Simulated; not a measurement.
Kinetic energies: the exact non-interacting value of the Kohn-Sham orbitals and orbital-free approximations, in hartree. Species: Lu2+ [Xe] 4f14 6s1; Hg [Hg]; Ac3+ [Rn]. All-electron calculation, non-relativistic Kohn-Sham, r2SCAN, spin-polarised, spherical densities, point nucleus; meta-GGA in the generalised Kohn-Sham scheme. Program: a radial shooting solver on a logarithmic mesh with Libxc functionals. Every spin shell is full or empty, so the densities are truly spherical. Functionals are evaluated on that one density, not self-consistently.

functional,Lu2+,Hg,Ac3+
exact,13851.6,18408.9,23720.6
Thomas-Fermi,13179,17560,22667
TF + vW,18293,24079,30772
TF + vW/9,13747,18284,23568
APBEK,13851,18418,23737
revAPBEK,13871,18443,23767
Perdew 92,13749,18285,23570
PG1,15649,20694,26550
Ernzerhof,13779,18323,23615

Run times: 3 timed runs behind this took 0.4 to 0.44 s of wall time each, on one thread (processor not recorded).
